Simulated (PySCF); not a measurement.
# How methods differ on the ionisation energy of Pa(63+)

Pa(63+) [Ar] 3d10 → Pa(64+) [Ar] 3d9 [3d3/2^4 3d5/2^5, M_J = 5/2], as a difference of total energies. Calculation: PySCF 2.14, in an even-tempered Gaussian basis (15 s from 21 bohr⁻², ratio 2.8; 13 p from 27 bohr⁻², ratio 2.8; 8 d from 27 bohr⁻², ratio 2.8; 3 f from 98 bohr⁻², ratio 3); the two-component X2C-1e Hamiltonian. Correlated levels: [Ne] frozen; the 72 highest virtual spinors dropped. "Screened" scales the spin-orbit matrix elements by Boettger's factors to mimic the two-electron term; Breit and QED terms are absent.

```csv
method,ionisation energy (eV)
GHF (spin-free),7258.2
GMP2 (spin-free),7259.6
GHF (screened spin-orbit),7184.2
GMP2 (screened spin-orbit),7185.6
```

Breit and QED terms and the two-electron picture change are absent.

The spin-free rows lack the spin-orbit shift.

For comparison: 7181 ± 19 eV (theoretical estimate listed by NIST; NIST Atomic Spectra Database, ionization energies).
